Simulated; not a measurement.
Consider the ligand exchange at the Si–C bond: `NC(N)([SiH3])S` + `C[O][Ga]([OH])[SH]` → `C[O][Ga]([SH])[O][SiH3]` + `NC(N)S`.

Computed with an electronic-structure code on PBE0-D4/def2-TZVP structures; ΔE is electronic, products minus reactants. CBS: MP2 limit from def2 TZ/QZ plus the TZ coupled-cluster correction, frozen cores. Functionals use def2-TZVPP. B3LYP here is the variant with VWN-RPA as its local correlation; programs differ in this. For Ga outer-core shells are correlated without core-valence functions, which leaves a few kJ/mol of doubt a bond. Scalar relativity is left out up to krypton. One conformer a species, not always the lowest.

| level | ΔE (kJ/mol) | difference from CCSD(T)/CBS |
| --- | --- | --- |
| PBE-D4 | -101.5 | 19.9 |
| r2SCAN-D4 | -116.3 | 5.1 |
| PBE0-D4 | -113.1 | 8.3 |
| B3LYP-D4 | -121.6 | -0.2 |
| ωB97M-V | -120.6 | 0.8 |
| r2SCAN | -116.7 | 4.7 |
| PBE0 | -115.6 | 5.8 |
| MP2/def2-QZVPP | -121.6 | -0.2 |
| HF/CBS(def2) | -160.2 | -38.8 |
| CCSD/CBS(def2) | -127.5 | -6.1 |
| CCSD(T)/CBS | -121.4 | 0 |

Largest T1 diagnostic among the species: 0.014.

From PBE to PBE0 (25 % exact exchange), in def2-TZVPP and without D4, ΔE moves by −10.9 kJ/mol. In def2-TZVPP, CCSD(T) changes the Hartree–Fock value by +34.2 kJ/mol (the triples alone add +6.1 kJ/mol) and MP2 changes it by +35.7 kJ/mol.

CCSD(T)/CBS has its own doubt, a few kJ/mol and more with outer-core shells, so smaller differences from it don't rank the levels.

Wall-clock times of runs on species here (10 to 13 atoms): PBE-D4/def2-TZVPP single point (4 runs), 3.5 to 3.9 s each on 2 to 4 threads, plus one NVIDIA H100 GPU for one of the runs; PBE0-D4/def2-TZVP vibrational analysis, 2.5 min on 2 threads. They ran on AMD EPYC 7R13 or Arm Neoverse V1. The hosts and some GPUs were shared, so the times are rough. The program was a development build.
